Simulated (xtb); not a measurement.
The xtb input, for P2 in an excited triplet state (its ground state is a singlet):
```
$ xtb mol.xyz --gfn 2 --uhf 2 --opt vtight --json

# file mol.xyz
2

P      0.96012643     0.02612381     0.01308567
P     -0.91807772    -0.01586786    -0.00688399
```

### Question
What does this run give for the total energy at the end of the optimisation?

### Answer

```yaml
total_energy_at_the_end_of_the_optimisation: -4.9236 Eh
```
